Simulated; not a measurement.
`[CH3][AlH][SnH3]` + `N=CS` → `N=C[S][SnH3]` + `[CH3][AlH2]`  (cleavage of the Sn–Al bond)

Calculated with an electronic-structure code (gas phase, PBE0-D4/def2-TZVP geometries, no zero-point term in ΔE). CCSD(T)/CBS is the MP2 limit (def2-TZVPP, def2-QZVPP) plus CCSD(T) − MP2 in def2-TZVPP, frozen cores. This one scheme is used for every species. Functionals use def2-TZVPP. Elements past krypton have def2 core potentials. For Sn outer-core shells are correlated without core-valence functions, which leaves a few kJ/mol of doubt a bond. Each species was taken in one conformer, which may not be the lowest.

| species | r2SCAN energy (Eh) |
| --- | --- |
| `[CH3][AlH][SnH3]` | -499.07184 |
| `N=CS` | -492.80198 |
| `N=C[S][SnH3]` | -708.38742 |
| `[CH3][AlH2]` | -283.48941 |

Q: Work out ΔE.

A: ΔE = (-708.38742) + (-283.48941) − (-499.07184) − (-492.80198) = -0.00301 Eh = -0.08 eV. CCSD(T)/CBS gives -0.10 eV.

Largest T1 diagnostic among the species: 0.015.

The D4 term adds −0.05 eV with B3LYP and −0.02 eV with PBE0; it sums over pairs of atoms, weighted by their polarisabilities, and B3LYP, whose exchange is more repulsive, gets the larger term.

B3LYP here is the variant with VWN-RPA as its local correlation; programs differ in this.

Wall-clock times of runs on species here (6 to 10 atoms): PBE0-D4/def2-TZVPP single point (4 runs), 1.2 to 3.6 s each on 2 to 4 threads; CCSD(T)/def2-QZVPP single point (2 runs), 8 s to 6.2 min each on 2 threads, plus one NVIDIA H100 GPU for one of the runs. They ran on AMD EPYC 7R13 or Arm Neoverse V2 (where recorded). Some hosts and some GPUs were shared with other jobs. The program was a development build.
